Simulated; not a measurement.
```yaml
crystal:
  periodic: [false, false, false]
  atoms:
    - {symbol: C, position_ang: [-0.232800, -1.852606, -1.182597]}
    - {symbol: h, position_ang: [0.447704, -0.710357, -0.331851]}
    - {symbol: F, position_ang: [1.798316, -0.822651, -0.100267]}
    - {symbol: O, position_ang: [0.252044, 0.661246, -1.008643]}
    - {symbol: C, position_ang: [0.135756, 1.720487, -0.320359]}
    - {symbol: C, position_ang: [-0.076673, 1.732971, 1.047589]}
    - {symbol: C, position_ang: [-0.303756, 0.510345, 1.656014]}
    - {symbol: O, position_ang: [-0.207933, -0.605272, 1.059801]}
    - {symbol: H, position_ang: [-1.304959, -1.690184, -1.321524]}
    - {symbol: H, position_ang: [0.226076, -1.917749, -2.172622]}
    - {symbol: H, position_ang: [-0.102394, -2.822392, -0.695291]}
    - {symbol: H, position_ang: [0.168432, 2.651536, -0.888568]}
    - {symbol: H, position_ang: [-0.184077, 2.658938, 1.590680]}
    - {symbol: H, position_ang: [-0.628736, 0.456489, 2.696336]}
basis:
  gaussian: {orbitals: "6-31G*", fitting: {mean_field: def2-universal-jkfit}}
magnetization: {spin_polarized: true, initial_magnetization: 2}
hamiltonian: {xc: {name: wB97X}}
output: {forces: true}
```

```sh
$ dft run in.yaml --threads 4 --pin off --events-out ev --progress --plain --max-ram 11315MiB
```

Shortened log:

```
Error: YAML parse error: error: line 5 column 16: `h` is not an element symbol (H … Og, case-exact)
 --> <input>:5:16
3 |   atoms:
4 |     - {symbol: C, position_ang: [-0.232800, -1.852606, -1.182597]}
5 |     - {symbol: h, position_ang: [0.447704, -0.710357, -0.331851]}
6 |     - {symbol: F, position_ang: [1.798316, -0.822651, -0.100267]}
7 |     - {symbol: O, position_ang: [0.252044, 0.661246, -1.008643]}
```

In this input an element symbol is wrong. The input was rejected before any iteration.
